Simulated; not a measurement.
Breaking the Te1–H2 bond in CH4Te (SMILES C[TeH]) (multiplicity 1 held, fragments rigid). Energies count from the point at 1.663 Å.
Geometry at that point (charge 0, multiplicity 1):
```xyz
6

Te     0.012     0.235     0.232
H     -0.343     1.365    -0.936
C     -0.031    -1.419    -1.166
H      0.732    -1.275    -1.925
H     -1.018    -1.498    -1.609
H      0.188    -2.312    -0.585
```

R- and RO- levels are restricted; in cc, def2 and unpolarised 6-31G sets they are followed outwards from rest. Active spaces are followed from a long bond inwards. Curves can end on different states.

Frozen-core correlation. Filled d and f shells under p-block atoms count as core.

Run with Gaussian orbitals. Each number belongs to the level named beside it. In def2 rows elements past Kr take small-core potentials, without spin–orbit coupling.

R-PBE/def2-TZVPP gives 102.97 kcal/mol for the energy at R = 5.322 Å.

### Question
How do the other levels lie against it? Give each less PBE: R-r2SCAN/def2-TZVPP, R-B3LYP/def2-TZVPP, R-wB97X-V/def2-TZVPP, R-MP2/def2-TZVPP, R-CCSD(T)/def2-TZVPP, SC-NEVPT2 on CASSCF(2,2)/def2-TZVPP, FIC-MRCISD+Q on CASSCF(2,2)/def2-TZVPP.

### Answer
R-r2SCAN/def2-TZVPP 8.41; R-B3LYP/def2-TZVPP 10.31; R-wB97X-V/def2-TZVPP 45.44; R-MP2/def2-TZVPP -14.37; R-CCSD(T)/def2-TZVPP -42.14; SC-NEVPT2 on CASSCF(2,2)/def2-TZVPP -34.21; FIC-MRCISD+Q on CASSCF(2,2)/def2-TZVPP -31.12 kcal/mol. 3 of 7 lie above PBE; the widest gap is to R-wB97X-V/def2-TZVPP. R-CCSD(T) falls below both multireference levels here because restricted coupled cluster breaks down and turns over on a bond stretched this far: its value is a failure of the method, not the bond's true energy.

Doubts at one or more of the structures used: a restricted determinant that unrestricted orbitals would lower (R-PBE/def2-TZVPP, R-r2SCAN/def2-TZVPP, R-B3LYP/def2-TZVPP, R-wB97X-V/def2-TZVPP, R-MP2/def2-TZVPP, R-CCSD(T)/def2-TZVPP); other coupled-cluster roots lie near (R-CCSD(T)/def2-TZVPP); T1 above 0.05 (R-CCSD(T)/def2-TZVPP).
